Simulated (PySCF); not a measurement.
Screening by computed properties: pick the candidate that meets the target.

All species are isolated and taken at one optimised geometry, non-relativistic unless stated; the electronic structure was computed with PySCF and density fitting.

The conformers computed, where there is a choice (atom-mapped SMILES and torsion angles):
- `[CH3:1][C@@H:2]1[C@H:3]([NH2:4])[CH2:5][C@H:6]1[F:7]`: H–N4–C3–C2 -177°, H–N4–C3–C2 -57°
- `[Cl:1][SiH2:2][S:3][C:4]1=[CH:5][CH:6]=[CH:7][CH2:8]1`: Cl1–Si2–S3–C4 -64°, Si2–S3–C4–C5 -1°
- `[CH3:1][SiH:2]([CH3:3])[CH2:4][SiH2:5][F:6]`: C1–Si2–C4–Si5 52°, Si2–C4–Si5–F6 53°
- `[Cl:1][CH2:2][SiH2:3][c:4]1[cH:5][cH:6][cH:7][s:8]1`: Cl1–C2–Si3–C4 178°, C2–Si3–C4–C5 150°
- `[CH3:1][c:2]1[cH:3][cH:4][c:5]([SiH2:6][Cl:7])[s:8]1`: C4–C5–Si6–Cl7 1°

Problem. Wanted: HOMO–LUMO gap between 6 eV and 7 eV (PBE0/def2-SVPD) and electronic spatial extent ⟨r²⟩ about the centre of nuclear charge above 2100 bohr² (PBE0/def2-SVPD), at GFN2-xTB geometries. Which candidate meets both?
A. `C[C@@H]1[C@H](N)C[C@H]1F`
B. `Cl[SiH2]SC1=CC=CC1`
C. `c1csc([SiH2]CCl)c1`
D. `Cc1ccc([SiH2]Cl)s1`
E. `C[SiH](C)C[SiH2]F`

Solution. C. Computed values:
```
                 species  HOMO–LUMO gap  electronic spatial extent ⟨r²⟩ about the centre of nuclear charge
      Cl[SiH2]SC1=CC=CC1        5.08 eV                                                         1852 bohr²
      Cc1ccc([SiH2]Cl)s1        5.94 eV                                                         2035 bohr²
      c1csc([SiH2]CCl)c1        6.19 eV                                                         2176 bohr²
C[C@@H]1[C@H](N)C[C@H]1F        7.48 eV                                                          790 bohr²
       C[SiH](C)C[SiH2]F        8.68 eV                                                         1109 bohr²
```

Problem. Wanted: lowest singlet excitation above 7 eV (TDDFT PBE0/def2-SVPD) and static isotropic polarisability below 116 au (PBE0/def2-SVPD), at GFN2-xTB geometries. Which candidate meets both?
A. `C[C@@H]1[C@H](N)C[C@H]1F`
B. `C1=CC=C(S[SiH2]Cl)C1`
C. `Cc1ccc([SiH2]Cl)s1`
D. `C[SiH](C)C[SiH2]F`

Solution. D. Computed values:
```
                 species  lowest singlet excitation  static isotropic polarisability
    C1=CC=C(S[SiH2]Cl)C1                    4.34 eV                         117.1 au
      Cc1ccc([SiH2]Cl)s1                    5.28 eV                         115.0 au
C[C@@H]1[C@H](N)C[C@H]1F                    6.13 eV                          66.9 au
       C[SiH](C)C[SiH2]F                    7.41 eV                          88.3 au
```

Problem. Wanted: lowest triplet excitation (Tamm–Dancoff) above 6.4 eV (TDA PBE0/def2-SVPD) and dipole moment below 2.4 D (PBE0/def2-SVPD), at GFN2-xTB geometries. Which candidate meets both?
A. `Cl[SiH2]SC1=CC=CC1`
B. `C[C@@H]1[C@H](N)C[C@H]1F`
C. `C[SiH](C)C[SiH2]F`
D. `c1csc([SiH2]CCl)c1`
E. `Cc1ccc([SiH2]Cl)s1`

Solution. C. Computed values:
```
                 species  lowest triplet excitation (Tamm–Dancoff)  dipole moment
      Cl[SiH2]SC1=CC=CC1                                   2.75 eV         0.92 D
      Cc1ccc([SiH2]Cl)s1                                   3.51 eV         2.18 D
      c1csc([SiH2]CCl)c1                                   3.68 eV         2.72 D
C[C@@H]1[C@H](N)C[C@H]1F                                   5.87 eV         1.79 D
       C[SiH](C)C[SiH2]F                                   7.02 eV         1.50 D
```

Timing: 5 timed runs behind this (TDDFT PBE0/def2-SVPD; inputs of 15 to 17 atoms) needed 35 to 94 s of wall time each (median 90 s), on one thread of various Arm Neoverse and Intel Xeon processors. The hosts were shared with other jobs.
